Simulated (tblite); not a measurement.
Compound: C₅H₁₁NOSi₂.
Geometry (GFN2-xTB, Å), atoms numbered from 1 in this order:
```xyz
20
C5H11NOSi2 angstrom
C      2.2747   -0.3114   -1.0782
C      2.2638    0.6742    0.0623
O      3.2321    1.3412    0.3476
Si     0.6100    0.8913    1.0307
C     -0.0269   -0.8460    1.4457
C     -0.9722   -1.4933    0.7700
C     -1.6986   -0.9694   -0.4470
N     -2.2188    0.3785   -0.3202
Si    -1.1135    1.7104   -0.2864
H      1.5432    0.0036   -1.8207
H      1.9772   -1.2901   -0.7067
H      3.2592   -0.3703   -1.5377
H      0.9707    1.5473    2.2955
H      0.3867   -1.3442    2.3157
H     -1.2860   -2.4821    1.0868
H     -2.5280   -1.6415   -0.6878
H     -1.0154   -0.9720   -1.3036
H     -3.0068    0.4064    0.3082
H     -0.7530    1.9454   -1.6954
H     -1.9035    2.8326    0.2182
```

Calculated harmonic vibrations of the isolated species, GFN2-xTB (tblite), most abundant isotopes, no scaling. Errors from tens to a few hundred cm⁻¹ against measured bands are possible. Modes of hydrogen on silicon can be 10 to 20 % off. One conformer, not necessarily the lowest.

Harmonic wavenumbers (cm⁻¹): 34.3, 43.8, 82.9, 107.6, 124.1, 201.2, 216.8, 266.8, 313.2, 364.6, 381.0, 420.4, 438.2, 462.6, 493.4, 557.6, 583.4, 601.9, 620.2, 644.7, 685.4, 717.0, 737.4, 768.2, 810.3, 933.4, 947.5, 958.7, 961.7, 989.3, 1120.5, 1123.2, 1172.6, 1221.3, 1317.6, 1340.6, 1356.0, 1359.2, 1452.0, 1457.6, 1475.8, 1651.3, 1722.4, 2146.8, 2190.0, 2244.2, 2918.6, 2944.1, 3004.5, 3011.8, 3022.0, 3023.4, 3032.9, 3452.1.

A = 1787, B = 849.4, C = 741.4 MHz; mass 157.038 u (most abundant isotopes); point group C1, symmetry number 1.

Question: What is the zero-point energy?

Answer: ½Σν̃ = 32114 cm⁻¹ = 384.17 kJ/mol.

Question: Give the ideal-gas entropy at 500 K and 1 bar in the rigid-rotor, harmonic-oscillator model (classical rotation).

Answer: Translation 182.66, rotation 132.12, vibration 260.11: S = 574.9 J/(mol K).

Question: And Cp and H(500 K) − H(0)?

Answer: Cp = 272.24 J/(mol K), of which vibrations give 238.98 (their classical limit is 54 R = 449.0); H(500 K) − H(0) = 81.60 kJ/mol without the zero-point energy, 64.97 from vibrations.

Question: How do the functions run with temperature in this model?

Answer: 
| T (K) | S (J/(mol K)) | Cp (J/(mol K)) | H − H(0) (kJ/mol) | G − H(0) (kJ/mol) | ln q(vib) |
| --- | --- | --- | --- | --- | --- |
| 150 | 351.7 | 115.0 | 11.17 | -41.58 | 4.30 |
| 250 | 423.2 | 168.9 | 25.40 | -80.40 | 7.59 |
| 298.15 | 455.0 | 192.8 | 34.12 | -101.55 | 9.17 |
| 400 | 518.1 | 237.0 | 56.08 | -151.16 | 12.48 |
| 600 | 627.2 | 300.9 | 110.31 | -265.98 | 18.73 |
| 900 | 761.6 | 361.1 | 210.39 | -475.05 | 27.27 |

q(vib) and H(0) count from the zero-point level.

Question: Which modes carry the vibrational entropy at 500 K?

Answer: 34.3 cm⁻¹: 27.57; 43.8 cm⁻¹: 25.54; 82.9 cm⁻¹: 20.25; 107.6 cm⁻¹: 18.10; 124.1 cm⁻¹: 16.92; 201.2 cm⁻¹: 12.97 J/(mol K); the other 48 give 138.76 together.

Question: Blend soft modes into free rotors: weight 1/[1 + (100 cm⁻¹/ν̃)⁴] for the oscillator and the rest for a rotor with moment μB/(μ + B), μ = h/(8π²ν), B = 10⁻⁴⁴ kg m². What vibrational entropy results?

Answer: 236.72 J/(mol K) in place of 260.11, which changes −T·S at 500 K by +11.70 kJ/mol.

Hindered rotation and anharmonicity are outside this model. Other conformers, if any are populated, would add a mixing term that is left out. The structure is chiral; the term R ln 2 for an equal mix with its mirror image is left out.

Time and hardware: the GFN2-xTB harmonic vibrations run behind this (20 atoms in its input) took 0.87 s of wall time on one thread of Arm Neoverse V2, with a peak memory of 0.18 GiB. The host was shared, so the time is rough.
